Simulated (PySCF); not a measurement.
# Heavy-atom effects in SMILES N[CH2][PbH3], CH₇NPb

Cartesian coordinates in Å; atom numbers follow the order of the lines, from 1:
```xyz
10

N    -1.6681   -0.5587    0.2503
C    -0.7973    0.5490    0.0220
Pb    1.4330    0.1302    0.3638
H    -1.6480   -0.8813    1.2142
H    -1.4568   -1.3531   -0.3481
H    -0.8790    0.9042   -1.0147
H    -1.0524    1.3874    0.6848
H     2.5956    1.2480   -0.3728
H     1.7393   -1.4957   -0.2909
H     1.7870    0.0451    2.1027
```

Calculated values (PySCF integrals, density fitting): GIAO shieldings, PBE0/pcJ-1 (dyall-v2z on Pb), gas phase, Gaussian nuclear model, PBE0-D3(BJ)/def2-SVP geometry.

Equivalent atoms are averaged.

Isotropic shieldings, Schrödinger Hamiltonian:
```tsv
atoms	σ (ppm)
Pb3	6391
N1	227.8
C2	160.7
H4/H5	31.24
H6/H7	28.23
H8/H9/H10	27.75
```

Problem. How do these values change with scalar relativity and with spin–orbit coupling?

Solution. 
```
    atoms  place against the nearest atom past Zn  scalar change  spin change  σ, full (ppm)
      Pb3                                  itself            -53        +5403          11741
       N1                            2 bonds away           -9.5         +3.6          221.9
       C2                                  bonded          -20.1         +6.3          146.9
    H4/H5                            3 bonds away          -0.59        +0.05          30.70
    H6/H7                            2 bonds away          -0.50        -0.58          27.16
H8/H9/H10                                  bonded          -1.24        -3.18          23.34
```

Scalar change: spin-free X2C less non-relativistic. Spin change: spin–orbit X2C less spin-free X2C; at a heavy nucleus it also holds the spin-dependent field terms, which shield all compounds of the element alike (a few ppm at F already). Among H and C the largest spin change is at C2 (bonded): shielded by 6.3 ppm, so its chemical shift falls against a spin-free estimate.

Problem. How much does spin–orbit coupling lower the total energy, and what happens to the HOMO–LUMO gap?

Solution. With screened-nuclear spin–orbit coupling the energy falls by 674.1 eV, nearly all of it in the cores of the heavy atoms; the gap stays at 5.96 eV.

Cost: 3 timed runs behind this (PBE0/pcJ-1 Pb:dyall-v2z NMR shielding; inputs of 10 atoms) took 78 s to 4.5 min of wall time each, on one thread of Intel Xeon Platinum 8488C. The hosts were shared, so the times are rough.
